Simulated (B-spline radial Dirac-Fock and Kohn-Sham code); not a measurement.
# X-ray scattering factor of Db⁹³⁺

System: the Db⁹³⁺ ion, configuration [Ne] 3s2 (predicted ground configuration).

Model: configuration-average Dirac-Fock orbitals. Program: a radial atomic solver. f₀ is the Fourier transform of the spherical electron density, S the Waller-Hartree incoherent function, and s = sin θ/λ. The electron scattering factor follows from the Mott-Bethe formula f_e = 0.023934 Å⁻¹·(Z − f₀)/s².

| s (Å⁻¹) | f₀ | S | f_e (Å) |
| --- | --- | --- | --- |
| 0 | 12.000 | 0.000 | – |
| 0.05 | 11.999 | 0.001 | 890.353 |
| 0.07 | 11.998 | 0.003 | 454.266 |
| 0.08 | 11.998 | 0.004 | 347.799 |
| 0.11 | 11.996 | 0.007 | 183.964 |
| 0.14 | 11.993 | 0.011 | 113.573 |
| 0.17 | 11.990 | 0.017 | 77.028 |
| 0.22 | 11.983 | 0.028 | 45.997 |
| 0.27 | 11.974 | 0.042 | 30.542 |
| 0.34 | 11.959 | 0.067 | 19.263 |
| 0.43 | 11.935 | 0.106 | 12.047 |
| 0.55 | 11.893 | 0.172 | 7.367 |
| 0.69 | 11.833 | 0.267 | 4.684 |
| 0.87 | 11.737 | 0.416 | 2.949 |
| 1.1 | 11.585 | 0.643 | 1.848 |
| 1.39 | 11.353 | 0.976 | 1.160 |
| 1.75 | 11.010 | 1.434 | 0.735 |
| 2.21 | 10.505 | 2.042 | 0.463 |
| 2.79 | 9.806 | 2.777 | 0.293 |
| 3.52 | 8.904 | 3.594 | 0.186 |
| 4.44 | 7.833 | 4.483 | 0.118 |
| 5.6 | 6.670 | 5.488 | 0.075 |
| 7.07 | 5.469 | 6.624 | 0.048 |

f₀ starts at the number of electrons, 12, and has fallen to half at s ≈ 6.42 Å⁻¹. The sum of ⟨r²⟩ over the electrons is 0.04834 bohr². For an ion f_e diverges as s goes to zero, because of the net charge.

Values without a named source are computed, but for edge energies of neutral atoms, which are taken from tables.
